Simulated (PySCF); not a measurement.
A species of formula CH12N2Si4 has this rotational fingerprint, computed with PBE0/pcSseg-1 in PySCF (dipole) on a GFN2-xTB geometry, gas phase:

- Rotational constants: A = 3179, B = 455.1, C = 434.0 MHz
- Dipole components: |μa| = 0.20 D, |μb| = 0.92 D, |μc| = 0.53 D
- Inertial defect: -105.02 u·Å²
- κ: -0.98

Question: Which structure is it? (One computed conformer of each.)
A. `[SiH3:1][N:2]([SiH3:3])[Si@H:4]1[NH:5][CH2:6][SiH2:7]1` with Si1–N2–Si4–N5 152°
B. `[SiH3:1][SiH2:2][NH:3][Si@H:4]1[CH2:5][NH:6][SiH2:7]1` with Si1–Si2–N3–Si4 -170°, Si2–N3–Si4–C5 177°
C. `N1([SiH2][SiH2]N[Si@H]1C)[SiH3]`
D. `[CH3:1][Si@@:2]1([NH2:3])[SiH2:4][SiH2:5][Si@@H:6]1[NH2:7]` with C1–Si2–N3–H 45° and -177°, Si5–Si6–N7–H 65° and -160°, C1–Si2–Si4–Si5 115°, Si2–Si4–Si5–Si6 5°, Si4–Si5–Si6–N7 102°, C1–Si2–Si6–Si5 -110°

Answer: B. It is [SiH3][SiH2]N[Si@H]1CN[SiH2]1, a near-prolate asymmetric top, point group C1. The candidates at the same level (rigid rotor, commonest isotopes):

| SMILES | A (MHz) | B (MHz) | C (MHz) | μa (D) | μb (D) | μc (D) | Δ (u·Å²) | point group | rotor |
| --- | --- | --- | --- | --- | --- | --- | --- | --- | --- |
| C[Si@@]1(N)[SiH2][SiH2][Si@@H]1N | 1345 | 1047 | 760.7 | 1.23 | 1.62 | 0.72 | -194.27 | C1 | asymmetric top |
| [SiH3]N([SiH3])[Si@H]1NC[SiH2]1 | 2020 | 770.9 | 672.6 | 0.41 | 0.36 | 0.45 | -154.50 | C1 | asymmetric top |
| C[Si@@H]1N[SiH2][SiH2]N1[SiH3] | 1631 | 1086 | 706.8 | 0.47 | 0.82 | 0.36 | -60.25 | C1 | asymmetric top |
| [SiH3][SiH2]N[Si@H]1CN[SiH2]1 | 3179 | 455.1 | 434.0 | 0.20 | 0.92 | 0.53 | -105.02 | C1 | near-prolate asymmetric top |

`C[Si@@H]1N[SiH2][SiH2]N1[SiH3]` has B 139 % too high; `[SiH3]N([SiH3])[Si@H]1NC[SiH2]1` has B 69 % too high; `C[Si@@]1(N)[SiH2][SiH2][Si@@H]1N` has B 130 % too high. No structure here is proved a minimum.

Time and hardware: 4 timed runs behind this (PBE0/pcSseg-1 NMR shielding; inputs of 19 atoms) needed 68 s to 2.2 min of wall time each, on one thread of Intel Xeon at 2.5 GHz or Intel Xeon at 2.7 GHz. The hosts were shared with other jobs.
